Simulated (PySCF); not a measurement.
Settings: PySCF, density fitting, no solvent, no relativity; the PBE0-D3(BJ)/def2-SVP geometry of a molecule is the same in every run. Shieldings use GIAOs. Starting from PBE0/def2-SVP, one thing was changed at a time: the basis to pcSseg-2, the basis to pcSseg-0, the basis to STO-3G.

Changes against PBE0/def2-SVP in 5 molecules:

```tsv
molecule	changed to	mean 1H shielding (ppm)	mean 17O shielding (ppm)	HOMO energy (eV)	mean 13C shielding (ppm)
NCB(O)O	pcSseg-2	-0.45	-20.4	-0.37	-13.6
NCB(O)O	pcSseg-0	+1.30	-18.2	+0.26	-4.5
NCB(O)O	STO-3G	+1.53	+49.6	+3.00	+38.8
CO[Si@H](O)C#N	pcSseg-2	-0.31	-16.6	-0.19	-18.6
CO[Si@H](O)C#N	pcSseg-0	+0.93	+17.6	+0.05	-13.4
CO[Si@H](O)C#N	STO-3G	+3.01	+110.3	+3.97	+49.1
C[C@@H]1COBO1	pcSseg-2	-0.24	-21.9	-0.09	-15.0
C[C@@H]1COBO1	pcSseg-0	+0.96	-11.4	-0.16	-5.4
C[C@@H]1COBO1	STO-3G	+1.79	+65.6	+3.04	+44.8
BC1OCCO1	pcSseg-2	-0.27	-23.5	-0.16	-17.3
BC1OCCO1	pcSseg-0	+0.97	+1.2	+0.01	-8.4
BC1OCCO1	STO-3G	+2.35	+59.6	+3.17	+50.4
CNB(O)O	pcSseg-2	-0.39	-20.2	-0.28	-12.3
CNB(O)O	pcSseg-0	+1.28	-10.1	-0.03	-4.2
CNB(O)O	STO-3G	+1.89	+46.5	+2.85	+34.2
```

For `CB1OCCO1` the PBE0/def2-SVP run gave mean 1H shielding 29.05 ppm, mean 17O shielding 221.0 ppm, HOMO energy -7.81 eV, mean 13C shielding 153.5 ppm. The changed runs lost their labels:

```csv
run,mean 1H shielding (ppm),mean 17O shielding (ppm),HOMO energy (eV),mean 13C shielding (ppm)
A,28.78,201.6,-7.90,139.9
B,30.85,275.5,-4.80,193.2
C,30.21,213.2,-7.96,148.8
```

Task: Which run belongs to which change?

Result: A: pcSseg-2; B: STO-3G; C: pcSseg-0.

| run | change of mean 1H shielding (ppm), here / mean of the others | change of mean 17O shielding (ppm), here / mean of the others | change of HOMO energy (eV), here / mean of the others | change of mean 13C shielding (ppm), here / mean of the others | next best match |
| --- | --- | --- | --- | --- | --- |
| A | -0.27 / -0.33 | -19.4 / -20.5 | -0.09 / -0.22 | -13.6 / -15.4 | pcSseg-0 |
| B | +1.80 / +2.11 | +54.5 / +66.3 | +3.01 / +3.21 | +39.7 / +43.5 | pcSseg-0 |
| C | +1.16 / +1.09 | -7.8 / -4.2 | -0.15 / +0.03 | -4.7 / -7.2 | pcSseg-2 |

Each run is given to the change whose mean effect on the other molecules lies nearest, every quantity measured in units of its scatter between molecules.

Task: Would one quantity have been enough? Give each run to the change with the nearest mean effect on that quantity alone.

Result: mean 1H shielding: 3 of 3 runs rightly; mean 17O shielding: 3 of 3 runs rightly; mean 13C shielding: 3 of 3 runs rightly; HOMO energy: 1 of 3 runs rightly.

Only sets that this rule tells apart clearly are shown.

Wall-clock times with 11 to 13 atoms in the input: PBE0/STO-3G NMR shielding (6 runs), 2 to 5.5 s each; PBE0/pcSseg-0 NMR shielding (6 runs), 3.6 to 9.9 s each; PBE0/def2-SVP NMR shielding (6 runs), 6.1 to 17 s each; PBE0/pcSseg-2 NMR shielding (6 runs), 24 to 91 s each. They ran on one thread of various AMD EPYC, Arm Neoverse and Intel Xeon processors. This isn't a like-for-like benchmark. The hosts were shared, so the times are rough.
